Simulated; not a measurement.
The scandium ion Sc+, configuration [Ne] 3s2 3p5 3d1 4s1 4f1 (not the ground configuration).

Method: Dirac Kohn-Sham, revPBE, spin-unpolarised, spherical densities, finite nucleus; open shells are shared between the two j in proportion to 2j + 1; Fermi nuclear charge, rms radius 3.5459 fm; computed with a radial shooting solver on a logarithmic mesh with Libxc functionals.

Energy parts (eV):
total: -20743.156
kinetic: 20926.933
electron-nucleus: -48931.029
Hartree: 8304.003
exchange-correlation: -1043.063

Orbitals (lengths in bohr, moments of r in powers of bohr; <r^-3> diverges for s and p1/2; r(max) is where P^2 peaks):
orbital      occ.  eigenvalue (eV)      <r^4>   <1/r>   r(max)    <r^-3>  small-component weight
1s1/2           2        -4420.357  0.0001325   20.78  0.04779         -                5.65e-03
2s1/2           2        -496.2419    0.03428   4.312   0.2834         -                9.67e-04
2p1/2           2        -413.2730    0.02762   4.239   0.2308         -                9.45e-04
2p3/2           4        -408.6214    0.02843   4.190   0.2329     220.4                9.36e-04
3s1/2           2         -74.2994      2.605   1.330   0.9195         -                2.01e-04
3p1/2     1.66667         -52.8032      3.727   1.216   0.9514         -                1.74e-04
3p3/2     3.33333         -52.2601      3.817   1.206   0.9572     25.90                1.72e-04
3d3/2         0.4         -20.2200      12.64  0.9252    1.010     2.003                1.07e-04
3d5/2         0.6         -20.1748      12.72  0.9234    1.011     1.985                1.06e-04
4s1/2           1         -14.6536      144.8  0.4485    2.633         -                3.66e-05
4f5/2    0.428571          -2.5097       9262  0.1354    7.855  0.004298                3.94e-06
4f7/2    0.571429          -2.5097       9263  0.1354    7.855  0.004298                3.94e-06

The highest occupied level is 4f7/2 at -2.510 eV. Summed over all electrons, <r^2> = 102.3 bohr^2, which gives a Langevin (diamagnetic) susceptibility term of -81 x 10^-6 cm^3/mol. The density falls to 0.001 e/bohr^3 at r = 4.14 bohr. The electron density at the nucleus is 7270 e/bohr^3.

Run on one thread of a shared host, so times are rough (Intel(R) Xeon(R) Platinum 8488C): 0.11 s of CPU time, 0.11 s wall, 16 iterations on 2259 mesh points.
